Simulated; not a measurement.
Reaction: H5Si2O (SMILES [O][SiH2][SiH3], doublet) → H5Si2O (SMILES [SiH2]O[SiH3], doublet)
Each species at its own B3LYP-D3(BJ)/def2-TZVP minimum.

Total energies in hartree. Open shells are spin-unrestricted; no spin-orbit coupling. Correlated methods leave the cores frozen. No relativity.

```tsv
species	HF/cc-pV(T+d)Z	CCSD(T)/cc-pV(T+d)Z	HF/cc-pV(Q+d)Z	CCSD(T)/cc-pV(Q+d)Z	CCSD(T)/cc-pV(D+d)Z	CCSDT(Q)/cc-pV(D+d)Z
1: H5Si2O (SMILES [SiH2]([O])[SiH3], doublet)	-655.66747	-656.19361	-655.68097	-656.24115	-656.03594	-656.03892
2: H5Si2O (SMILES O([SiH2])[SiH3], doublet)	-655.74910	-656.26950	-655.76390	-656.31785	-656.10496	-656.10679
```

Task: Work out the isomerisation energy (electronic) in kJ/mol: take Hartree-Fock from cc-pV(Q+d)Z, extrapolate the CCSD(T) correlation energy as X^-3 (X = 3, 4), and add CCSDT(Q) - CCSD(T) in cc-pV(D+d)Z. 1 hartree = 2625.5 kJ/mol.

Result: 
Species 1: correlation (64·(-0.56018) - 27·(-0.52614))/37 = -0.58502; step -0.00298; E1 = -655.68097 + (-0.58502) + (-0.00298) = -656.26897
Species 2: correlation (64·(-0.55395) - 27·(-0.52040))/37 = -0.57843; step -0.00183; E2 = -655.76390 + (-0.57843) + (-0.00183) = -656.34416
-1·E1 +1·E2 = -0.07519 hartree = -197.4 kJ/mol.
